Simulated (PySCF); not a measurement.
These 2 structures share the formula C3H7BO2. Theory: PBE0-D3(BJ)/def2-SVP geometry optimisation, gas phase in PySCF. Energies are electronic, without zero-point or thermal terms, for one conformer each. No frequencies were run at this level. Point groups hold within 0.08 Å.

Question: Order them by energy at this level, lowest first, and give relative energies in kJ/mol.
A. `[BH:1]1[O:2][CH2:3][CH2:4][CH2:5][O:6]1` with O6–B1–O2–C3 0°, B1–O2–C3–C4 -27°, O2–C3–C4–C5 52°, C3–C4–C5–O6 -52°
B. `[OH:1][B:2]([OH:3])[CH:4]1[CH2:5][CH2:6]1` with H–O1–B2–O3 0°, O1–B2–O3–H 180°, O1–B2–C4–C5 34° (cyclopropylboronic acid)

Answer: B (0.0), A (19.1).

As drawn, the lower has a three-membered ring and an O–H bond, which the higher lacks.

```tsv
SMILES	E (Eh)	E rel (kJ/mol)	dipole (D)	point group	A, B, C (MHz)
OB(O)C1CC1	-293.37885	0.0	1.37	Cs	6856, 2500, 2136
B1OCCCO1	-293.37156	19.1	3.14	Cs	5254, 4872, 2756
```

Question: How do the relative energies change in single points at PBE0/pcSseg-1 (no added dispersion term) on the same geometries?

Answer: 
```tsv
SMILES	PBE0-D3(BJ)/def2-SVP (kJ/mol)	PBE0/pcSseg-1 (kJ/mol)	shift
OB(O)C1CC1	0.0	0.0	0.0
B1OCCCO1	19.1	23.5	+4.4
```

Each column counts from its own lowest isomer. The order is unchanged; the largest shift is 4.4 kJ/mol.

Question: As an exercise, what shares would exp(−E/RT) give at 500 K from these electronic energies alone (no entropy, no degeneracies)?

Answer: RT = 4.157 kJ/mol: OB(O)C1CC1 99.0 %, B1OCCCO1 1.0 %.

Wall time of the runs with 13 atoms in the input: PBE0/pcSseg-1 NMR shielding (2 runs), 8.9 to 11 s each; PBE0-D3(BJ)/def2-SVP geometry optimisation (2 runs), 19 to 22 s each. They ran on one thread of Intel Xeon Platinum 8488C (where recorded). The times give a sense of scale, and aren't a controlled comparison. Some hosts were shared, so the times are rough.
